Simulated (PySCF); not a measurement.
**Structure and isotropic susceptibility**

Level of theory: GIAO HF/pcSseg-1 magnetisability, rotational g tensor and spin-rotation constants, non-relativistic, gas phase in PySCF. Geometry: GFN2-xTB.

Each molecule in one low-energy conformer.

(1) How does the isotropic susceptibility change along this series?
- O=CO[C@@H]1C=COC1=O (H on C replaced by OCHO)
- CC[C@H]1C=COC1=O (H on C replaced by C2H5)
- CCO[C@H]1C=COC1=O (H on C replaced by OC2H5)
- CC#C[C@@H]1C=COC1=O (H on C replaced by propynyl)
- C#C[C@@H]1C=COC1=O (H on C replaced by ethynyl)
- O=C[C@@H]1C=COC1=O (H on C replaced by CHO)

Results:

(1) 
```csv
molecule,"χ, cgs (10⁻⁶ cm³/mol)",magnetisability anisotropy (10⁻³⁰ J/T²)
O=CO[C@@H]1C=COC1=O,-59.9,195
CC[C@H]1C=COC1=O,-68.6,227
CCO[C@H]1C=COC1=O,-72.9,231
CC#C[C@@H]1C=COC1=O,-72.4,347
C#C[C@@H]1C=COC1=O,-61.1,280
O=C[C@@H]1C=COC1=O,-49.9,316
```
The isotropic susceptibility is lowest for CCO[C@H]1C=COC1=O and highest for O=C[C@@H]1C=COC1=O.

Time and hardware: 6 timed runs behind this (inputs of 12 to 17 atoms) took 9.7 to 20 s of wall time each (median 13 s), on one thread of various AMD EPYC, Arm Neoverse and Intel Xeon processors. The hosts were shared with other jobs, which can slow a run.
